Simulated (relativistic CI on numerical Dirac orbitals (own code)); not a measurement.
Fm3+: computed level list

Method of calculation: Dirac-Coulomb-Breit CI, KLI orbitals optimised for each configuration, model QED (radiative potential, 1s self-energy scaled to tabulated hydrogen-like ionisation energies), valence Slater integrals scaled by 0.85, P86 correlation energy added to each configuration (own radial code, finite nucleus).

Configurations in the expansion (outside the closed core [Xe] 4f14 5d10 6s2): 5f11 6p6, 5f10 6p6 6d, 5f10 6p6 7s, 5f10 6p6 7p, 5f13 6p4, 5f12 6p5, 5f10 6p6 8s, 5f9 6p6 7s2. Levels of other configurations are missing.

The lowest level is 5f11 6p6 4I°_15/2, with 90 % of that term; Hund's rules for 5f11 6p6 give 4I° with J = 15/2, in agreement.

| No. | Configuration | Term | J | E (cm⁻¹) | % | Next component (%) | Landé g |
| --- | --- | --- | --- | --- | --- | --- | --- |
| 1 | 5f11 6p6 | 4I° | 15/2 | 0.0 | 90 | 10 2K° | 1.185 |
| 2 | 5f11 6p6 | 2G° | 9/2 | 8996.1 | 41 | 36 4F° | 1.139 |
| 3 | 5f11 6p6 | 2H° | 11/2 | 10745.8 | 55 | 21 4G° | 1.098 |
| 4 | 5f11 6p6 | 4I° | 13/2 | 12659.5 | 97 | 3 2K° | 1.102 |
| 5 | 5f11 6p6 | 2P° | 3/2 | 13341.9 | 36 | 28 2D° | 1.289 |
| 6 | 5f11 6p6 | 4I° | 9/2 | 20059.7 | 34 | 32 4F° | 0.989 |
| 7 | 5f11 6p6 | 2D° | 5/2 | 21390.3 | 49 | 40 4F° | 1.121 |
| 8 | 5f11 6p6 | 4I° | 11/2 | 22558.6 | 48 | 47 4G° | 1.115 |
| 9 | 5f11 6p6 | 4F° | 7/2 | 23282.7 | 83 | 13 2G° | 1.188 |
| 10 | 5f11 6p6 | 4S° | 3/2 | 24202.5 | 46 | 28 4F° | 1.250 |
| 11 | 5f11 6p6 | 2G° | 7/2 | 26490.1 | 35 | 32 4G° | 1.025 |
| 12 | 5f11 6p6 | 2K° | 15/2 | 27037.2 | 77 | 13 2L° | 1.062 |
| 13 | 5f11 6p6 | 4G° | 9/2 | 28186.5 | 58 | 20 4F° | 1.164 |
| 14 | 5f11 6p6 | 2P° | 1/2 | 31579.9 | 86 | 13 4D° | 0.580 |
| 15 | 5f11 6p6 | 2H° | 11/2 | 31596.8 | 50 | 29 4I° | 1.089 |
| 16 | 5f11 6p6 | 2D° | 5/2 | 32079.6 | 44 | 27 4D° | 1.171 |
| 17 | 5f11 6p6 | 2K° | 13/2 | 33688.0 | 57 | 42 2I° | 0.994 |
| 18 | 5f11 6p6 | 4I° | 9/2 | 34635.8 | 40 | 30 4G° | 0.984 |
| 19 | 5f11 6p6 | 4F° | 3/2 | 34915.6 | 34 | 21 2D° | 0.976 |
| 20 | 5f11 6p6 | 4G° | 5/2 | 36165.9 | 46 | 19 2F° | 0.846 |
| 21 | 5f11 6p6 | 2I° | 11/2 | 37217.3 | 57 | 34 2H° | 1.005 |
| 22 | 5f11 6p6 | 4D° | 7/2 | 37298.3 | 75 | 12 2G° | 1.329 |
| 23 | 5f11 6p6 | 2L° | 17/2 | 38904.5 | 100 |  | 1.058 |
| 24 | 5f11 6p6 | 4G° | 7/2 | 41559.1 | 50 | 40 2G° | 0.976 |
| 25 | 5f11 6p6 | 2D° | 5/2 | 41927.9 | 45 | 28 4F° | 1.015 |
| 26 | 5f11 6p6 | 4D° | 3/2 | 44055.0 | 35 | 23 2D° | 1.110 |
| 27 | 5f11 6p6 | 2H° | 9/2 | 44990.4 | 80 | 18 2G° | 0.947 |
| 28 | 5f11 6p6 | 2I° | 13/2 | 45496.4 | 57 | 40 2K° | 1.019 |
| 29 | 5f11 6p6 | 2D° | 3/2 | 49099.6 | 40 | 21 4D° | 0.990 |
| 30 | 5f11 6p6 | 2H° | 9/2 | 50268.6 | 50 | 23 2G° | 0.955 |

Energies count from the lowest computed level; ° marks odd parity.

The mean weight of the leading LS term, summed over parents, in these 30 levels is 56 %, and that of the leading jj configuration (from the same eigenvectors) 81 %, so jj coupling describes them better and the LS labels are nominal.

Correlation outside the listed configurations is missing or only estimated: errors of thousands of cm⁻¹ between configurations and terms are usual at this charge. Rates and lifetimes follow the computed energies and can be off by large factors. The fine structure of a lone outer electron comes out too small, for d and f at times inverted, and misplaced configurations move strength between like terms.

LS names give the leading component of a level, which can be under half, so a name can repeat, a term be missing and a line seem to break the LS rules.

Cost: the calculation behind this needed 1.7 s on one thread (processor not recorded).
